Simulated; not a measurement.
Results at the PBE0-D4/def2-TZVP geometry: LUMO energy (B3LYP/def2-TZVPP) -0.84 eV; HOMO–LUMO gap (PBE0/def2-TZVPP) 6.79 eV; LUMO energy (PBE/def2-TZVPP) -1.59 eV.

Question: Which molecule gave them?
A. `B1CCCS1`
B. `O/C=N/[SiH3]`
C. `BC(=C)SC`
D. `BCC(C)=S`

Answer: A. The others give `BCC(C)=S`: -2.01, 4.44, -2.78; `O/C=N/[SiH3]`: -0.39, 7.67, -1.22; `BC(=C)SC`: -2.38, 4.06, -3.14.

B3LYP here is the variant with VWN-RPA as its local correlation; programs differ in this.

Wall-clock time of a run on species here: PBE0-D4/def2-TZVP vibrational analysis, 2.1 min. It ran on 2 threads of Arm Neoverse V1. Shared host; development build.
